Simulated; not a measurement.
Values are calculated unless marked as measured or tabulated.
All-electron atom: Ne in [He] 2p6 3s2 (not the ground configuration).

Code: a radial shooting solver on a logarithmic mesh with Libxc functionals. Model: non-relativistic Kohn-Sham, OLYP, spin-unpolarised, spherical densities, point nucleus.

Energy parts (hartree):
| part | energy |
|---|---|
| total | -125.56485 |
| kinetic | 125.31858 |
| electron-nucleus | -296.71911 |
| Hartree | 57.25626 |
| exchange-correlation | -11.42058 |

Orbitals (lengths in bohr, moments of r in powers of bohr):
orbital  occ.  eigenvalue (hartree)    <r^2>     <r>
1s          2             -31.62393  0.03365  0.1580
2s          0              -2.20622   0.8349  0.8350
2p          6              -1.34160   0.8650  0.8252
3s          2              -0.15060    14.36   3.503
3p          0              -0.05102    30.49   5.015

The highest occupied level is 3s at -4.098 eV. The configuration is held as typed, so some empty levels lie below it. The density falls to 0.001 e/bohr^3 at r = 4.72 bohr.

Run on one thread of a shared host, so times are rough (Intel(R) Xeon(R) Platinum 8488C): 0.04 s of CPU time, 0.04 s wall, 15 iterations on 2597 mesh points.
